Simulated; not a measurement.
The same substitution along the group Cl, Br, I.

Calculated with an electronic-structure code (gas phase, PBE0-D4/def2-TZVP geometries, no zero-point term in ΔE). CCSD(T)/CBS is the MP2 limit (def2-TZVPP, def2-QZVPP) plus CCSD(T) − MP2 in def2-TZVPP, frozen cores. This one scheme is used for every species. DFT in def2-TZVPP. def2 core potentials past Kr. For Br, I outer-core shells are correlated without core-valence functions, which leaves a few kJ/mol of doubt a bond. Scalar relativity is left out up to krypton. Each species was taken in one conformer, which may not be the lowest.

```json
{"reaction": "`[CH3][AlH][Cl]` + `CSC(O)=S` → `COC(=S)SC` + `[AlH2][Cl]`", "ωB97X-V (eV)": "0.91", "ωB97M-V (eV)": "0.98"}
{"reaction": "`[CH3][AlH][Br]` + `CSC(O)=S` → `COC(=S)SC` + `[AlH2][Br]`", "ωB97X-V (eV)": "0.91", "ωB97M-V (eV)": "0.98"}
{"reaction": "`[CH3][AlH][I]` + `CSC(O)=S` → `COC(=S)SC` + `[AlH2][I]`", "ωB97X-V (eV)": "0.91", "ωB97M-V (eV)": "0.98"}
```

(1) Give the CCSD(T)/CBS values in the same order. (Estimate.)

Largest T1 diagnostic: 0.016, for `CSC(O)=S`.

Results:

(1) Computed: 0.96, 0.97, 0.97 eV.

Wall times of runs on species here: PBE0-D4/def2-TZVP vibrational analysis (6 runs), 2.9 to 68 s each. They ran on 2 to 4 threads of various AMD EPYC and Arm Neoverse processors (where recorded). Some shared hosts; development build.
